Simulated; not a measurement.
Reactions of `C[CH]([AlH2])[GeH3]`.

Isolated molecules relaxed with PBE0-D4/def2-TZVP; ΔE leaves out vibrations. CBS: MP2 limit from def2 TZ/QZ plus the TZ coupled-cluster correction, frozen cores. This one scheme is used for every species. DFT in def2-TZVPP. B3LYP here is the variant with VWN-RPA as its local correlation; programs differ in this. Elements past krypton have def2 core potentials. For Ge, In, Sn outer-core shells are correlated without core-valence functions, which leaves a few kJ/mol of doubt a bond. Scalar relativity is left out up to krypton. Each species was taken in one conformer, which may not be the lowest.

| reaction | MP2/CBS(def2) (kJ/mol) | B3LYP-D4 (kJ/mol) | B2PLYP (kJ/mol) |
| --- | --- | --- | --- |
| `C[CH]([AlH2])[GeH3]` + `C#C[SiH](F)Cl` → `F[SiH](Cl)C#[C][GeH3]` + `C[CH2][AlH2]` | -21 | -28 | -31 |
| `C[CH]([AlH2])[GeH3]` + `FCCF` → `FC[CH](F)[GeH3]` + `C[CH2][AlH2]` | 29 | 20 | 21 |
| `C[CH]([AlH2])[GeH3]` + `C=[CH][SnH2][F]` → `C=[CH][SnH]([CH3])[F]` + `[AlH2][CH2][GeH3]` | -63 | -54 | -58 |
| `C[CH]([AlH2])[GeH3]` + `C=CCO` → `C=CC[O][AlH2]` + `C[CH2][GeH3]` | -140 | -147 | -149 |
| `C[CH]([AlH2])[GeH3]` + `N[SiH2]S` → `N[SiH2][S][AlH2]` + `C[CH2][GeH3]` | -137 | -135 | -136 |
| `C[CH]([AlH2])[GeH3]` + `[Cl][InH][Cl]` → `[AlH2][InH][Cl]` + `C[CH](Cl)[GeH3]` | 127 | 115 | 119 |
| `C[CH]([AlH2])[GeH3]` + `NBO` → `OB[NH][AlH2]` + `C[CH2][GeH3]` | -89 | -91 | -94 |
| `C[CH]([AlH2])[GeH3]` + `C=CCl` → `C=[CH][AlH2]` + `C[CH](Cl)[GeH3]` | -5 | -6 | -7 |
| `C[CH]([AlH2])[GeH3]` + `BNC` → `B[NH][AlH2]` + `C[CH](C)[GeH3]` | -120 | -111 | -115 |
| `C[CH]([AlH2])[GeH3]` → `[CH3][GeH2][CH2][AlH2]` | -53 | -46 | -50 |

Task: Give the CCSD(T)/CBS values in the same order. (Estimate.)

Result: Computed: -21, 26, -60, -139, -135, 122, -89, -7, -115, -51 kJ/mol.

Largest T1 diagnostic: 0.014, for `[AlH2][InH][Cl]`.

Wall-clock times of runs on species here (4 to 14 atoms): PBE0-D4/def2-TZVPP single point (25 runs), 0.6 to 10 s each on 2 to 4 threads; PBE0-D4/def2-TZVP vibrational analysis (20 runs), 15 s to 12 min each on 2 to 4 threads, plus one NVIDIA H100 GPU for one of the runs. They ran on various AMD EPYC, Arm Neoverse and Intel Xeon processors (where recorded). Some hosts and some GPUs were shared, so the times are rough. The program was a development build.
